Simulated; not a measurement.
B3LYP has the VWN-RPA correlation part, as in Gaussian. 

Z-matrix (Å, degrees):
```
Si
O 1 1.6810
Si 2 1.6730 1 117.43
O 3 1.6766 2 105.64 1 55.24
Si 4 1.6765 3 116.99 2 -55.48
O 5 1.6730 4 105.63 3 55.49
O 3 1.6776 2 105.38 1 -56.03
Si 7 1.6767 3 116.88 2 55.63
O 8 1.6751 7 105.59 3 -55.56
O 8 1.6766 9 105.59 1 -55.69
H 3 1.4644 2 113.37 1 179.74
H 5 1.4644 6 113.38 1 -179.78
H 8 1.4645 9 113.21 1 179.98
C 1 1.8455 2 112.92 3 -178.40
H 14 1.1016 1 108.11 2 -178.35
H 14 1.1016 15 107.42 1 -116.42
C 14 1.5113 15 111.70 16 -122.80
C 17 1.4027 14 120.64 15 -31.40
H 18 1.0930 17 119.42 14 2.07
C 18 1.3963 19 119.88 17 179.61
H 20 1.0928 18 119.69 19 0.69
C 20 1.3976 21 120.10 18 179.88
H 22 1.0925 20 120.24 21 0.14
C 22 1.3976 23 120.24 20 179.83
H 24 1.0928 22 120.11 23 -0.13
C 24 1.3962 25 119.69 22 179.89
H 26 1.0929 24 119.88 25 -0.71
```
Charge 0, spin multiplicity 1.

Task: Estimate the HOMO–LUMO gap, total energy, LUMO, HOMO and dipole moment that B3LYP-D3(BJ)/def2-SVP returns for this input.

Result: 
| Quantity | Result |
|---|---|
| HOMO–LUMO gap | 6.34 eV |
| total energy | -1881.8831 Ha |
| LUMO | -0.39 eV |
| HOMO | -6.73 eV |
| dipole moment | 0.84 D |
